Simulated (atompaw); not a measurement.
**Pseudopotential generation for Bi: PAW (atompaw), LDA (PW92), scalar-relativistic.**

```
Element                 : bismuth
Generator               : atompaw 4.2.0.5
Type                    : PAW
Functional              : LDA (PW92)
Relativity              : scalar-relativistic
Frozen core             : [Kr] 4d10 4f14
Valence charge          : 23
Reference configuration : 5s2 5p6 5d10 6s2 6p3
Partial waves           : 5s (bound): rc 1.50 bohr; 6s (bound): rc 2.00 bohr; 5p (bound): rc 1.45 bohr; 6p (bound): rc 2.00 bohr; 5d (bound): rc 2.00 bohr; 5d channel at 5.88 Ry: rc 2.00 bohr
Local potential         : bessel scheme, radius 1.75 bohr
Core correction         : smooth core density matched at 1.75 bohr
Augmentation charge     : sinc compensation charge, radius 1.85 bohr; PAW radius 2.00 bohr; waves and projectors: custom polynom2 7 10 vanderbiltortho
```

(1) Estimate the cutoffs (Ry, on a coarse ladder) from which the occupation-weighted sum of valence levels, in a spherical-Bessel basis at the reference potential, stays within 10 and 1 mRy of its value at 400 Ry.

(2) Does the potential have ghost states?

(3) Is the overlap operator S = 1 + Σ q|β⟩⟨β| positive definite (Bessel basis up to 400 Ry)?

(4) Which valence shell sets the plane-wave cutoff?

Answers

(1) 140 Ry and 300 Ry.

(2) No extra level below or beside the all-electron valence levels (s, p, d, f tested).

(3) Yes: its lowest eigenvalue is 0.56 (s channel).

(4) 5p: its level needs 160 Ry to come within 1 mRy, against 25 Ry for 5s.

The atompaw run behind this needed 21 s (wall time) on one thread (processor not recorded).
